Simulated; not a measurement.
CH$_{3}$BN$_{2}$O, SMILES `N#CB(N)O` at its PBE0-D4/def2-TZVP geometry, where that method's forces vanish. Total charge 0; spin multiplicity 1.

```xyz
8

N     0.4543   -2.5285    0.4347
C     0.3125   -1.4055    0.2268
B     0.1614    0.1192   -0.0655
N    -1.0808    0.7192    0.1107
O     1.2339    0.8458   -0.4866
H    -1.8925    0.2165    0.4192
H    -1.2289    1.6983   -0.0645
H     2.0402    0.3350   -0.5748
```

(1) What forces (eV/Å) does r2SCAN-D4/def2-TZVPP give on these atoms? (Estimate.)

Answers

(1) The program gave:
```
N1   0.075 -0.548  0.100
C2  -0.077  0.572 -0.104
B3   0.003 -0.238  0.050
N4  -0.111  0.067  0.013
O5   0.123  0.137 -0.060
H6  -0.010  0.010  0.000
H7  -0.017  0.016  0.001
H8   0.014 -0.017  0.000
```

Wall times of runs on this molecule (8 atoms): PBE0-D4/def2-TZVPP single point, 2.7 s; PBE0-D4/def2-TZVP vibrational analysis, 1.7 min. They ran on 2 threads of Arm Neoverse V1. The hosts were shared, and the program was a development build.
